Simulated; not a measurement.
Program: an electronic-structure code.

The input (input.yaml):

```yaml
crystal:
  lattice:
    - [0.0, 3.57, 3.57]
    - [3.57, 0.0, 3.57]
    - [3.57, 3.57, 0.0]
  atoms:
    - { symbol: C, position: [-0.00603948, -0.00326839, 0.00056223] }
    - { symbol: C, position: [0.11195083, 0.12458592, 0.13017658] }
    - { symbol: C, position: [-0.00738814, -0.0015141, 0.50183848] }
    - { symbol: C, position: [0.11565322, 0.12538165, 0.62586366] }
    - { symbol: C, position: [-0.01124391, 0.49850998, 0.00657845] }
    - { symbol: C, position: [0.11482197, 0.6229071, 0.12926098] }
    - { symbol: C, position: [-0.01052283, 0.49855081, 0.50315907] }
    - { symbol: C, position: [0.11035599, 0.6228398, 0.63186319] }
    - { symbol: C, position: [0.47757419, -0.00790985, 0.03390013] }
    - { symbol: C, position: [0.62057674, 0.12455312, 0.12182093] }
    - { symbol: C, position: [0.48989478, -0.000181, 0.49148584] }
    - { symbol: C, position: [0.62658364, 0.13507019, 0.59847849] }
    - { symbol: C, position: [0.48831802, 0.49715477, 0.00471955] }
    - { symbol: C, position: [0.61436284, 0.61251624, 0.14130733] }
    - { symbol: C, position: [0.48381401, 0.49835039, 0.51083618] }
    - { symbol: C, position: [0.61591895, 0.62182767, 0.62791279] }
    - { symbol: H, position: [0.5562875, 0.90856839, 0.81673471] }
total_charge: 1
basis:
  ecutwfc: 420.0
kpoints:
  mp_grid: { grid: [3, 3, 3] }
hamiltonian:
  xc: pbe
  pseudopotentials: { kind: paw, paw: { folder: soft_1 } }
scf:
  occupations: { method: gaussian, width: 0.05 }
  lower_state_search: "off"
  max_iter: 3
neb:
  images: 3
  f_tol: 0.05
  max_iterations: 8
  order_check: false
  final_atoms:
    - { symbol: C, position: [-0.00898764, 0.00990986, -7.643e-05] }
    - { symbol: C, position: [0.11531175, 0.13153505, 0.12863375] }
    - { symbol: C, position: [-0.00893478, 0.01068899, 0.50243449] }
    - { symbol: C, position: [0.11538709, 0.13600975, 0.6267745] }
    - { symbol: C, position: [-0.00890697, 0.504959, 0.00067597] }
    - { symbol: C, position: [0.10531055, 0.63559576, 0.12548036] }
    - { symbol: C, position: [-0.01020942, 0.50954651, 0.50347341] }
    - { symbol: C, position: [0.11436309, 0.63715776, 0.62803805] }
    - { symbol: C, position: [0.49089117, 0.01362614, 0.00076952] }
    - { symbol: C, position: [0.61705148, 0.13303865, 0.12690189] }
    - { symbol: C, position: [0.48921408, 0.01515435, 0.50250577] }
    - { symbol: C, position: [0.61791829, 0.13678323, 0.62680102] }
    - { symbol: C, position: [0.48451503, 0.49884015, -0.00995496] }
    - { symbol: C, position: [0.62781825, 0.64788837, 0.13322389] }
    - { symbol: C, position: [0.49236033, 0.51112439, 0.51254529] }
    - { symbol: C, position: [0.61717413, 0.64172934, 0.62674244] }
    - { symbol: H, position: [0.4041073, 0.57267995, 1.21446033] }
```

Run as:

```bash
$ dft run input.yaml --threads 1 --pin off --max-ram 3072MiB --backend cpu --events-out ev --progress --plain --runs-dir out
```

Q: Does this input run?

A: The run did not converge.

```
[...]
Error: did not converge after 3 iterations: dr2 = 2.28e-2 (threshold 1.00e-7), under the density mixer `msr1`, which `scf.mixing.algorithm: auto` chose by the deck's other keys (type `scf.mixing.algorithm: msr1` to keep it); raise `scf.max_iter`, which need not help a stalled SCF, or adjust the mixing (`scf.mixing`) or, under a smearing, its width (`scf.occupations.width`, in either direction: another width is another result); this run sums exchange and correlation on more points than the dense …
```

Time and hardware: the run behind this (17 atoms in its input, 3 SCF iterations) lasted 3.9 s of wall time on one thread of Arm Neoverse V2, with a peak memory of 0.29 GiB. The host was shared, so the time is rough. The program was a development build.
